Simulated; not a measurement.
Results of a calculation; reference values are marked as such.
Species: Bh III. Configuration: [Rn] 5f14 6d4 7s1.

Code: a radial shooting solver on a logarithmic mesh with Libxc functionals. Model: Dirac Kohn-Sham, revPBE, spin-unpolarised, spherical densities, finite nucleus; open shells fill j = l - 1/2 first; Fermi nuclear charge, rms radius 5.97 fm (estimated from 0.836 A^(1/3) + 0.57 fm).

Energy parts (Ry):
part                        energy
total                  -83585.2292
kinetic                113729.0827
electron-nucleus      -226184.0928
Hartree                 30151.7421
exchange-correlation    -1281.9611

Orbitals (lengths in bohr, moments of r in powers of bohr; <r^-3> diverges for s and p1/2):
orbital  occ.  eigenvalue (Ry)  <r^-3>      <r>
1s1/2       2        -12440.95       -  0.01070
2s1/2       2        -2473.332       -  0.04394
2p1/2       2        -2404.111       -  0.03454
2p3/2       4        -1787.451   62090  0.04705
3s1/2       2        -654.4651       -   0.1157
3p1/2       2        -621.2035       -   0.1074
3p3/2       4        -473.6864   16500   0.1297
3d3/2       4        -421.5773    2980   0.1108
3d5/2       6        -394.9494    2063   0.1171
4s1/2       2        -182.4526       -   0.2487
4p1/2       2        -166.4706       -   0.2446
4p3/2       4        -125.2363    4727   0.2859
4d3/2       4        -100.2545   827.3   0.2780
4d5/2       6        -93.28148   553.5   0.2894
4f5/2       6        -60.40696   148.0   0.2696
4f7/2       8        -58.39701   135.2   0.2749
5s1/2       2        -45.65022       -   0.4974
5p1/2       2        -38.72336       -   0.5080
5p3/2       4        -27.39904    1289   0.5920
5d3/2       4        -17.29398   199.4   0.6345
5d5/2       6        -15.65330   130.5   0.6613
6s1/2       2         -8.40111       -    1.056
6p1/2       2         -6.11498       -    1.146
5f5/2       6         -4.08232   23.05   0.8213
6p3/2       4         -4.07923   214.2    1.396
5f7/2       8         -3.78222   20.54   0.8434
7s1/2       1         -1.63958       -    2.599
6d3/2       4         -1.62645   18.18    1.920
6d5/2       0         -1.48300   11.12    2.043

The highest occupied level is 6d3/2 at -22.129 eV. The electron density at the nucleus is 2.246e+07 e/bohr^3. Summed over all electrons, <r^2> = 60.80 bohr^2, which gives a Langevin (diamagnetic) susceptibility term of -48.2 x 10^-6 cm^3/mol. The density falls to 0.001 e/bohr^3 at r = 4.02 bohr. For comparison, the ionisation energy in NIST's Atomic Spectra Database is 26.7 eV (semi-empirical). In exact Kohn-Sham theory the highest level is minus the ionisation energy, but local and semilocal functionals leave it too shallow, through self-interaction and a potential that decays too fast; potentials with the right tail come closer.

Beside tabulated values, note that spin-unpolarised runs miss the spin-polarisation part of the exchange energy of open shells.

Time and hardware: the run behind this took 0.2 s on one thread (processor not recorded).
